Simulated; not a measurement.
Consider the substitution at a C–Si bond: `C=C=C[SiH2]C` + NH₃ → `C=C=CN` + `C[SiH3]`.

Calculated with an electronic-structure code (gas phase, PBE0-D4/def2-TZVP geometries, no zero-point term in ΔE). CCSD(T)/CBS adds triple-zeta CCSD(T) − MP2 to the extrapolated MP2 energy (def2 sets, frozen cores). This one scheme is used for every species. Functionals use def2-TZVPP. B3LYP here is the variant with VWN-RPA as its local correlation; programs differ in this. Each species was taken in one conformer, which may not be the lowest.

| level | ΔE (eV) |
| --- | --- |
| PBE-D4 | 0.73 |
| PBE0-D4 | 0.77 |
| PBE0 | 0.72 |
| B3LYP | 0.69 |
| MP2/def2-TZVPP | 0.89 |
| HF/def2-QZVPP | 0.73 |
| MP2/def2-QZVPP | 0.91 |
| SCS-MP2/def2-QZVPP | 0.85 |

(1) What does CCSD(T)/CBS give? (Estimate.)

Largest T1 diagnostic among the species: 0.012.

## Answers

(1) The calculation gave: +0.86 eV. The listed levels differ from it by -0.13, -0.09, -0.14, -0.17, 0.03, -0.13, 0.05, -0.01 eV.

The D4 term adds +0.08 eV with B3LYP and +0.05 eV with PBE0; it sums over pairs of atoms, weighted by their polarisabilities, and B3LYP, whose exchange is more repulsive, gets the larger term. In def2-TZVPP, CCSD(T) changes the Hartree–Fock value by +0.10 eV (the triples alone add +0.01 eV) and MP2 changes it by +0.17 eV.

CCSD(T)/CBS has its own doubt, a few kJ/mol and more with outer-core shells, so smaller differences from it don't rank the levels.

Wall-clock times of runs on species here (4 to 13 atoms): PBE0-D4/def2-TZVPP single point (4 runs), 0.46 to 2.7 s each; CCSD(T)/def2-TZVPP single point (4 runs), 1.6 s to 2.1 min each. They ran on 2 to 4 threads of various AMD EPYC and Arm Neoverse processors. The hosts were shared with other jobs. The program was a development build.
